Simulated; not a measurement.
All-electron atom: At54+ in [Ar] 3d10 4s2 7s1 (not the ground configuration).

Calculated with a radial shooting solver on a logarithmic mesh with Libxc functionals: scalar-relativistic Kohn-Sham, LDA (Slater exchange, Perdew-Wang correlation), spin-polarised, spherical densities, finite nucleus; open shells are filled with parallel spins first (spin-orbit coupling, left out, can overturn this in heavy ions); Fermi nuclear charge, rms radius 5.5391 fm.

Energy parts (Ry):
part                       energy
total                 -40972.1086
kinetic                47369.4791
electron-nucleus      -94800.8831
Hartree                 7013.1012
exchange-correlation    -553.8057

Orbitals (lengths in bohr, moments of r in powers of bohr; r(90%) holds 90 % of the orbital's charge):
| orbital | occ. | eigenvalue (Ry) | <r^2> | r(90%) | <r> |
|---|---|---|---|---|---|
| 1s up | 1 | -7271.475 | 0.0003256 | 0.0281 | 0.01530 |
| 1s down | 1 | -7271.455 | 0.0003256 | 0.0281 | 0.01530 |
| 2s up | 1 | -1503.876 | 0.004896 | 0.1000 | 0.06423 |
| 2s down | 1 | -1503.865 | 0.004896 | 0.1000 | 0.06423 |
| 2p up | 3 | -1314.503 | 0.004214 | 0.0958 | 0.05869 |
| 2p down | 3 | -1314.492 | 0.004214 | 0.0958 | 0.05869 |
| 3s up | 1 | -527.0136 | 0.03037 | 0.238 | 0.1630 |
| 3s down | 1 | -526.9993 | 0.03037 | 0.238 | 0.1630 |
| 3p up | 3 | -472.7573 | 0.03132 | 0.245 | 0.1645 |
| 3p down | 3 | -472.7427 | 0.03132 | 0.245 | 0.1645 |
| 3d up | 5 | -422.1463 | 0.02553 | 0.228 | 0.1482 |
| 3d down | 5 | -422.1330 | 0.02553 | 0.228 | 0.1482 |
| 4s up | 1 | -259.5923 | 0.1159 | 0.453 | 0.3209 |
| 4s down | 1 | -259.5411 | 0.1158 | 0.453 | 0.3209 |
| 7s up | 1 | -72.82522 | 1.415 | 1.53 | 1.126 |
| 7s down | 0 | -72.30027 | 1.419 | 1.53 | 1.128 |

The highest occupied level is 7s up at -990.84 eV. The spin density at the nucleus is 2838 e/bohr^3 (1s 8, 2s 2, 3s -1, 4s -10, 7s 2839).

Cost: the calculation behind this took 0.19 s of wall time on one thread (processor not recorded).
